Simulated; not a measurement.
A set of 12 reactions (redistribution), with CCSD(T)/CBS values in kJ/mol:

| reaction | ΔE |
| --- | --- |
| `OCBBr` + `C#[C][GeH2][CH3]` → `C#CBCO` + `[CH3][GeH2][Br]` | -28.8 |
| `CO[SiH2][NH][GeH3]` + `[SiH3]P` → `CO[SiH2]P` + `[SiH3][NH][GeH3]` | 21.2 |
| `CN([SiH3])[AsH2]` + `C[SiH2]C[SiH2]O` → `C[SiH2]C[AsH2]` + `CN([SiH3])[SiH2]O` | -66.8 |
| `C[SiH](F)BS` + `N[SiH2]F` → `FBS` + `C[SiH](F)[SiH2]N` | 33.1 |
| `C[SiH](F)BS` + `CO[SiH2][SiH3]` → `CO[SiH](C)F` + `[SiH3][SiH2]BS` | -53.0 |
| `C[S][Zn][NH2]` + `CO[SiH](N)Cl` → `[NH2][Zn][NH2]` + `CO[SiH](Cl)SC` | 72.9 |
| `C[SiH](Cl)CF` + `[OH][W]([OH])([OH])([F])([Cl])[Cl]` → `C[SiH](F)CF` + `[OH][W]([OH])([OH])([Cl])([Cl])[Cl]` | -19.7 |
| `C=C[SiH](N)OC` + `BO[SiH](O)F` → `CO[SiH](N)O` + `BO[SiH](F)C=C` | 0.4 |
| `C=C[SiH2]N[SiH2]O` + `[BH2][AlH2]` → `O[SiH2]N[SiH2][AlH2]` + `BC=C` | -43.9 |
| `[OH][AlH][NH][SiH3]` + `C[Si](O)(F)[SiH3]` → `C[Si](O)(F)[AlH][OH]` + `[SiH3]N[SiH3]` | 56.1 |
| `F[SiH2][SbH2]` + `CC[NH][GaH2]` → `CC[NH][SbH2]` + `F[SiH2][GaH2]` | 101.6 |
| `N[SiH2]O[SiH3]` + `O=C[BH][GeH3]` → `O=C[SiH2]O[SiH3]` + `N[BH][GeH3]` | -70.0 |

Computed with an electronic-structure code on PBE0-D4/def2-TZVP structures; ΔE is electronic, products minus reactants. CCSD(T)/CBS is the MP2 limit (def2-TZVPP, def2-QZVPP) plus CCSD(T) − MP2 in def2-TZVPP, frozen cores. This one scheme is used for every species. DFT in def2-TZVPP. B3LYP here is the variant with VWN-RPA as its local correlation; programs differ in this. def2 core potentials past Kr. For As, Br, Ga, Ge, Sb, W outer-core shells are correlated without core-valence functions, which leaves a few kJ/mol of doubt a bond. Scalar relativity is left out up to krypton. One conformer a species, not always the lowest.

**Question.** Give the mean, mean absolute and largest difference (level minus CCSD(T)/CBS, kJ/mol) for: PBE-D4, r2SCAN-D4, PBE0-D4, B3LYP-D4, ωB97X-V, B2PLYP, r2SCAN, MP2/def2-TZVPP, CCSD/def2-TZVPP, HF/def2-QZVPP, SCS-MP2/def2-QZVPP, HF/CBS(def2), MP2/CBS(def2), CCSD/CBS(def2). (Best estimate.)

**Answer.** The program gave:
```tsv
level	mean	mean absolute	largest
PBE-D4	-2.4	5.9	-16.4
r2SCAN-D4	0.3	4.8	13.4
PBE0-D4	-1.8	4.5	-13.2
B3LYP-D4	-1.8	4.1	-14.3
ωB97X-V	-0.1	4.2	17.8
B2PLYP	-0.8	2.5	-7.8
r2SCAN	0.3	5.0	13.8
MP2/def2-TZVPP	-0.2	2.7	-7.8
CCSD/def2-TZVPP	0.4	1.9	7.8
HF/def2-QZVPP	0.4	7.2	25.6
SCS-MP2/def2-QZVPP	-0.4	1.3	-5.1
HF/CBS(def2)	0.4	7.2	25.6
MP2/CBS(def2)	-0.3	2.9	-11.9
CCSD/CBS(def2)	0.3	1.3	3.8
```

The largest T1 diagnostic in the set is 0.022, for `[OH][W]([OH])([OH])([Cl])([Cl])[Cl]` (customary mark 0.02).

CCSD(T)/CBS is a level of theory with its own doubt, and the functionals carry their triple-zeta basis error, so these figures describe this set and don't rank the functionals.

Wall times of runs on species here (5 to 15 atoms): PBE-D4/def2-TZVPP single point (47 runs), 0.7 to 19 s each on 2 to 4 threads, plus one NVIDIA H100 GPU for 9 of the runs; B3LYP-D4/def2-TZVPP single point (47 runs), 0.9 to 21 s each on 2 to 4 threads, plus one NVIDIA H100 GPU for 9 of the runs; PBE0-D4/def2-TZVP relaxation (47 runs), 3.6 s to 2.6 min each on 2 to 4 threads, plus one NVIDIA H100 GPU for 9 of the runs; PBE0-D4/def2-TZVP vibrational analysis (30 runs), 15 s to 5.7 min each on 2 to 4 threads, plus one NVIDIA H100 GPU for 2 of the runs. They ran on various AMD EPYC, Arm Neoverse and Intel Xeon processors (where recorded). Some hosts and some GPUs were shared with other jobs. The program was a development build.
